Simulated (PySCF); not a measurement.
C$_{3}$H$_{8}$Be (SMILES [BeH][CH](C)C), singlet, at a GFN2-xTB geometry (such geometries of metal compounds can be far from the true shape), with bond 8-4 at 1.8 times its length.

PySCF was given this input:
```python
from pyscf import gto, scf, mcscf
import numpy

mol = gto.Mole()
mol.atom = '''
    Be   -0.096096    0.313385    1.676277
    H     0.110961    0.040548    2.908148
    C    -0.326430    0.409323   -0.012903
    C    -0.589390   -1.109787   -0.022043
    C     0.888083    0.702666   -0.901979
    H    -1.184836    0.874129   -0.507744
    H    -0.651111   -1.489250   -1.045078
    H     0.850223   -2.107222    0.870132
    H    -1.525088   -1.357784    0.478023
    H     1.076695    1.772681   -0.958812
    H     0.726990    0.332860   -1.918112
    H     1.786803    0.223984   -0.513590
'''
mol.basis = 'sto-3g'
mol.charge = 0
mol.spin = 0
mol.verbose = 3
mol.build()

mf = scf.RHF(mol)
mf.kernel()
mc = mcscf.CASSCF(mf, 4, 2)
mc.fix_spin_(ss=0.0)
mc = mc.state_average_([0.5, 0.5])
mc.kernel()
```

Question: Predict the SCF-reference Mulliken (on the basis functions themselves) charges in atom order from PySCF with SA2-CASSCF(2,4)/STO-3G.

Answer: Be1 0.17, H2 -0.05, C3 -0.15, C4 -0.09, C5 -0.17, H6 0.05, H7 0.07, H8 -0.04, H9 0.06, H10 0.06, H11 0.05, H12 0.05

Question: What is the computed SCF-reference dipole moment (SA2-CASSCF(2,4)/STO-3G)?

Answer: 1.19 D

Question: Give the number of basis functions at the level SA2-CASSCF(2,4)/STO-3G.

Answer: 28

Question: Give the nuclear repulsion energy at the level SA2-CASSCF(2,4)/STO-3G.

Answer: 101.4445 Eh

Question: What total energy of the lowest state does SA2-CASSCF(2,4)/STO-3G give?

Answer: -131.1390 Eh

Question: What is the computed SCF-reference HOMO-LUMO gap (SA2-CASSCF(2,4)/STO-3G)?

Answer: 13.49 eV
